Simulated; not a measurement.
A set of 12 reactions (ligand exchange), with CCSD(T)/CBS values in kJ/mol:

```
                                                                              reaction      ΔE
                                      `P[SiH2][SeH]` + H₂Te → `[SeH][SiH2][TeH]` + PH₃   -41.1
          `[BH2][GeH2][O][SiH2]F` + `N[SiH2]S` → `N[SiH2]S[SiH2]F` + `[BH2][GeH2][OH]`    52.0
                                       `BC1(F)C=C1` + `NC(F)S` → `BNC(F)S` + `FC1C=C1`  -122.3
                                 `[SiH3]C[S][GaH2]` + PH₃ → `[PH2][GaH2]` + `[SiH3]CS`    54.5
                `C[SiH]([SiH3])C=S` + `[AlH2][SH]` → `C[SiH]([SiH3])[S][AlH2]` + `C=S`   -64.9
`FC(F)[SiH2][SiH3]` + `C[O][Sc]([OH])[Cl]` → `C[O][Sc]([Cl])[O][SiH3]` + `FC(F)[SiH3]`  -108.4
                                          `[OH][AlH][SH]` + H–F → `[F][AlH][SH]` + H₂O   -49.7
            `N[SiH]([SiH3])BF` + `O[SiH2][SiH3]` → `FBO[SiH2][SiH3]` + `N[SiH2][SiH3]`  -180.9
    `[AlH2][SiH]([SiH3])[SiH3]` + `NC(O)=S` → `NC(=S)[O][AlH2]` + `[SiH3][SiH2][SiH3]`   -87.1
                                          `N=[C](O)[GaH2]` + HI → `[GaH2][I]` + `N=CO`  -154.3
     `C=C([SiH3])C[SiH3]` + `N[SiH2]O[SiH3]` → `[SiH3]N[SiH2]O[SiH3]` + `C=C(C)[SiH3]`   -61.4
                             `C=C(Cl)[SiH2]S` + `O[SiH3]` → `[SiH3]O[SiH2]S` + `C=CCl`  -111.4
```

Gas-phase electronic energies from the program, PBE0-D4/def2-TZVP geometries. CCSD(T)/CBS is the MP2 limit (def2-TZVPP, def2-QZVPP) plus CCSD(T) − MP2 in def2-TZVPP, frozen cores. This one scheme is used for every species. Functionals use def2-TZVPP. Elements past krypton have def2 core potentials. For Ga, Ge, I, Sc, Se, Te outer-core shells are correlated without core-valence functions, which leaves a few kJ/mol of doubt a bond. Scalar relativity is left out up to krypton. Each species was taken in one conformer, which may not be the lowest. Close contacts that the SMILES don't draw, and that count in the energies: H···Al 1.96 Å in `C[SiH]([SiH3])[S][AlH2]`.

(1) Give the mean, mean absolute and largest difference (level minus CCSD(T)/CBS, kJ/mol) for: r2SCAN-D4, ωB97X-V, ωB97M-V, B2PLYP, PBE, PBE0, HF/def2-TZVPP, MP2/def2-TZVPP, SCS-MP2/def2-TZVPP, CCSD(T)/def2-TZVPP, HF/def2-QZVPP, SCS-MP2/def2-QZVPP, HF/CBS(def2), CCSD/CBS(def2). (Best estimate.)

The largest T1 diagnostic in the set is 0.017, for `NC(=S)[O][AlH2]` (customary mark 0.02).

CCSD(T)/CBS is a level of theory with its own doubt, and the functionals carry their triple-zeta basis error, so these figures describe this set and don't rank the functionals.

Answers

(1) Computed: 
```csv
level,mean,mean absolute,largest
r2SCAN-D4,1.0,3.5,9.3
ωB97X-V,1.0,1.9,6.6
ωB97M-V,-0.1,1.7,-4.1
B2PLYP,-1.0,3.6,8.5
PBE,6.0,10.1,26.6
PBE0,3.0,7.4,18.6
HF/def2-TZVPP,-7.3,14.9,27.0
MP2/def2-TZVPP,-1.7,2.8,-6.8
SCS-MP2/def2-TZVPP,-2.2,4.2,-11.7
CCSD(T)/def2-TZVPP,0.9,2.1,4.5
HF/def2-QZVPP,-8.1,16.0,-29.7
SCS-MP2/def2-QZVPP,-2.9,4.3,-12.8
HF/CBS(def2),-8.2,16.2,-30.1
CCSD/CBS(def2),-1.0,2.3,4.9
```

Wall times of runs on species here (2 to 15 atoms): PBE0-D4/def2-TZVPP single point (47 runs), 0.15 to 13 s each on 2 to 4 threads, plus one NVIDIA H100 GPU for 2 of the runs; B97M-V/def2-TZVPP single point (36 runs), 0.45 to 15 s each on 2 to 4 threads, plus one NVIDIA H100 GPU for one of the runs; wB97M-V/def2-TZVPP single point (47 runs), 0.55 to 22 s each on 2 to 4 threads, plus one NVIDIA H100 GPU for 2 of the runs; MP2/def2-QZVPP single point (36 runs), 4.3 to 46 s each on 2 to 4 threads, plus one NVIDIA H100 GPU for 3 of the runs; PBE0-D4/def2-TZVP relaxation (47 runs), 0.76 s to 4 min each on 2 to 4 threads, plus one NVIDIA H100 GPU for 3 of the runs; PBE0-D4/def2-TZVP vibrational analysis (34 runs), 0.8 s to 4.7 min each on 2 to 4 threads, plus one NVIDIA H100 GPU for one of the runs. They ran on various AMD EPYC, Arm Neoverse and Intel Xeon processors (where recorded). Some hosts and some GPUs were shared, so the times are rough. The program was a development build.
